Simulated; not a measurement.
Reaction (formal exchange of groups at the Si–N bond): `N[SiH](O)CO` + SiH₄ → `OC[SiH](O)[SiH3]` + NH₃

Calculated with an electronic-structure code (gas phase, PBE0-D4/def2-TZVP geometries, no zero-point term in ΔE). CBS: MP2 limit from def2 TZ/QZ plus the TZ coupled-cluster correction, frozen cores. This one scheme is used for every species. Functionals use def2-TZVPP. Each species was taken in one conformer, which may not be the lowest.

`N[SiH](O)CO`:

Z-matrix (Å, degrees):
```
Si
O 1 1.643
C 1 1.878 2 111.6
N 1 1.729 2 107.9 3 112.6
H 1 1.487 2 105.2 3 -123.3
H 2 0.960 1 115.4 3 -40.3
O 3 1.427 1 108.1 2 62.4
H 3 1.094 1 110.9 2 -54.8
H 3 1.101 1 112.7 2 -174.0
H 4 1.009 1 119.4 2 176.9
H 4 1.009 1 118.1 2 39.0
H 7 0.965 3 106.8 1 43.7
```

SiH₄:

Z-matrix (Å, degrees):
```
Si
H 1 1.485
H 1 1.485 2 109.5
H 1 1.485 2 109.5 3 -120.0
H 1 1.485 2 109.5 3 120.0
```

`OC[SiH](O)[SiH3]`:

```xyz
13

O    -1.224   -2.041   -1.225
C    -0.744   -0.704   -1.219
Si    0.446   -0.440    0.221
O    -0.283   -1.087    1.570
Si    0.981    1.830    0.511
H    -1.449   -2.281   -0.320
H    -1.576    0.017   -1.185
H    -0.231   -0.540   -2.171
H     1.667   -1.258    0.010
H    -0.848   -0.513    2.089
H    -0.233    2.585    0.936
H     1.467    2.416   -0.769
H     2.029    2.016    1.551
```

NH₃:

Cartesian coordinates in Å:
```
N -0.256 0.043 0.110
H 0.278 -0.625 0.652
H -0.308 -0.315 -0.836
H 0.287 0.897 0.074
```

(1) Is it downhill or uphill in electronic energy at CCSD(T)/CBS, and by how much? (Best estimate.)

(2) What do these levels give: r2SCAN-D4, PBE0-D4, ωB97X-V, ωB97M-V, B2PLYP, HF/def2-TZVPP, SCS-MP2/def2-TZVPP, CCSD(T)/def2-TZVPP, MP2/def2-QZVPP, SCS-MP2/def2-QZVPP, HF/CBS(def2), CCSD/CBS(def2)? (Estimate.)

Largest T1 diagnostic among the species: 0.012.

## Answers

(1) The calculation gave: Uphill: ΔE = +76.9 kJ/mol.

(2) The calculation gave: r2SCAN-D4 73.1, PBE0-D4 64.6, ωB97X-V 77.0, ωB97M-V 83.5, B2PLYP 81.3, HF/def2-TZVPP 94.5, SCS-MP2/def2-TZVPP 87.3, CCSD(T)/def2-TZVPP 79.1, MP2/def2-QZVPP 84.9, SCS-MP2/def2-QZVPP 86.2, HF/CBS(def2) 95.0, CCSD/CBS(def2) 79.2 kJ/mol.

In def2-TZVPP, CCSD(T) changes the Hartree–Fock value by −15.4 kJ/mol (the triples alone add −2.3 kJ/mol) and MP2 changes it by −8.5 kJ/mol. From PBE to PBE0 (25 % exact exchange), in def2-TZVPP and without D4, ΔE moves by +7.5 kJ/mol.

Wall-clock times of runs on species here (4 to 13 atoms): PBE0-D4/def2-TZVPP single point (4 runs), 0.45 to 5.5 s each; r2SCAN-D4/def2-TZVPP single point (4 runs), 1.2 to 6.5 s each; wB97M-V/def2-TZVPP single point (4 runs), 1.9 to 17 s each; PBE0-D4/def2-TZVP vibrational analysis (3 runs), 7.5 s to 2.2 min each; PBE0-D4/def2-TZVP relaxation (4 runs), 2 to 61 s each; CCSD(T)/def2-TZVPP single point (4 runs), 1 s to 5.1 min each. They ran on 2 to 4 threads of various AMD EPYC and Arm Neoverse processors (where recorded). Some hosts were shared with other jobs. The program was a development build.
